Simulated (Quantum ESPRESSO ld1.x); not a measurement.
Results of a calculation; reference values are marked as such.
Pa2+, configuration [Rn] 5f2 6d1. Code: ld1.x of Quantum ESPRESSO 7.5. Model: Dirac Kohn-Sham, PW91, spin-unpolarised, spherical densities, point nucleus; open shells are shared between the two j in proportion to 2j + 1.

X-ray form factor f0, the Fourier transform of the density (f0(0) = 89):

| sin(theta)/lambda (1/angstrom) | f0 (electrons) |
|---|---|
| 0.05 | 87.880 |
| 0.1 | 84.871 |
| 0.15 | 80.752 |
| 0.2 | 76.256 |
| 0.25 | 71.859 |
| 0.3 | 67.783 |
| 0.4 | 60.736 |
| 0.5 | 54.841 |
| 0.6 | 49.728 |
| 0.8 | 41.328 |
| 1 | 34.935 |
| 1.25 | 28.776 |
| 1.5 | 23.914 |
| 2 | 17.446 |

Timing: the calculation behind this took 0.93 s on one thread (processor not recorded).
